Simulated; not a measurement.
Reactions of C2H6OSeSi (`C[Si]1([SeH])CO1`).

Calculated with an electronic-structure code (gas phase, PBE0-D4/def2-TZVP geometries, no zero-point term in ΔE). CCSD(T)/CBS is the MP2 limit (def2-TZVPP, def2-QZVPP) plus CCSD(T) − MP2 in def2-TZVPP, frozen cores. This one scheme is used for every species. Double bonds are as drawn, so ΔE can hold a change between cis and trans. DFT in def2-TZVPP. B3LYP here is the variant with VWN-RPA as its local correlation; programs differ in this. For Se outer-core shells are correlated without core-valence functions, which leaves a few kJ/mol of doubt a bond. Scalar relativity is left out up to krypton. Each species was taken in one conformer, which may not be the lowest.

| reaction | CCSD(T)/CBS(def2) (kcal/mol) |
| --- | --- |
| `C[Si]1([SeH])CO1` + `[CH3][Al]([CH3])[Cl]` → `C[Si]1(Cl)CO1` + `[CH3][Al]([CH3])[SeH]` | 2.6 |
| `C[Si]1([SeH])CO1` + `OC[SiH2]S` → `C[Si]1(S)CO1` + `OC[SiH2][SeH]` | 0.7 |
| `C[Si]1([SeH])CO1` + H–F → `F[Si]1([SeH])CO1` + CH₄ | ? |
| `C[Si]1([SeH])CO1` + `O[SiH2][SiH2]S` → `O[SiH2][SiH2][SeH]` + `C[Si]1(S)CO1` | -1.5 |
| `C[Si]1([SeH])CO1` → `C[SiH2][Se]C=O` | 7.6 |
| `C[Si]1([SeH])CO1` + `O[SiH2]/C=C/Cl` → `O[SiH2]/C=C/[SeH]` + `C[Si]1(Cl)CO1` | ? |
| `C[Si]1([SeH])CO1` + H₂ → `C[SiH]1CO1` + H₂Se | 13.6 |

Question: Fill in the missing values. (Best estimate.)

Answer: Computed: `C[Si]1([SeH])CO1` + H–F → `F[Si]1([SeH])CO1` + CH₄: -30.6 kcal/mol; `C[Si]1([SeH])CO1` + `O[SiH2]/C=C/Cl` → `O[SiH2]/C=C/[SeH]` + `C[Si]1(Cl)CO1`: -12.0 kcal/mol.

Largest T1 diagnostic: 0.014, for `C[SiH2][Se]C=O`.

Wall times of runs on species here (2 to 11 atoms): CCSD(T)/def2-QZVPP single point (4 runs), 0.15 to 7.5 s each on 2 threads; MP2/def2-QZVPP single point (14 runs), 14 to 67 s each on 2 to 4 threads; PBE0-D4/def2-TZVP relaxation (18 runs), 0.15 s to 2.5 min each on 2 to 4 threads; CCSD(T)/def2-TZVPP single point (18 runs), 0.1 s to 8.7 min each on 2 to 4 threads. They ran on various AMD EPYC, Arm Neoverse and Intel Xeon processors (where recorded). Some hosts were shared, and the program was a development build.
